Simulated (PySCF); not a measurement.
These are B3LYP-D3(BJ)/def2-TZVP (PySCF) values and carry that method's errors. Isolated molecules, 0 K electronic values unless said otherwise. One relaxed conformer stands for a flexible species; it need not be the lowest. B3LYP has the VWN-RPA correlation part, as in Gaussian. Excitations are Tamm–Dancoff values on a coarser integration grid. The basis has no diffuse functions, so Rydberg states are missing or too high.

Reference species (SMILES): `N=BCN` (N–B–C–N torsion 0°, B–C–N–H torsion -58°) (neutral, multiplicity 1).

```yaml
T1 excitation (TDA): 5.42 eV
HOMO–LUMO gap: 6.98 eV
```

Changed species: `B=C(N)N` (N–C–N–H torsion -64°, N–C–N–H torsion -64°).

**Question.** Predict the effect on the T1 excitation (TDA) and HOMO–LUMO gap.

**Answer.** the T1 excitation (TDA) falls by 4.30 eV, to 1.12 eV; the HOMO–LUMO gap drops by 3.88 eV, to 3.10 eV.
